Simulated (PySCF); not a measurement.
## Finite-field polarisability of Li⁻ (lithium, charge -1)

[He] 2s2, closed-shell 1S. Computed with PySCF 2.14 in aug-cc-pCVTZ-DK (7s6p4d2f, 59 functions), with the spin-free X2C one-electron Hamiltonian (Gaussian nucleus). Frozen: 1s2. Energy changes in a uniform field (μhartree):

| axis | F (au) | HF | MP2 | CCSD | CCSD(T) |
| --- | --- | --- | --- | --- | --- |
| x | 0.00045 | -100.292 | -91.807 | -77.353 | -77.353 |
| x | 0.0009 | -400.336 | -366.764 | -310.352 | -310.352 |

(1) Derive α along x at CCSD(T) from the two fields.

(2) And the mean polarisability at each level?

The polarisability of an anion needs two sets of diffuse s and p functions; this basis lacks them, so these values show the method and not the converged property.

## Answers

(1) With ΔE = −αF²/2 − γF⁴/24, α = −(16 ΔE(F) − ΔE(2F))/(6F²) = 763.2 bohr³.

(2) HF 991.2, MP2 907.1, CCSD 763.2, CCSD(T) 763.2 bohr³.
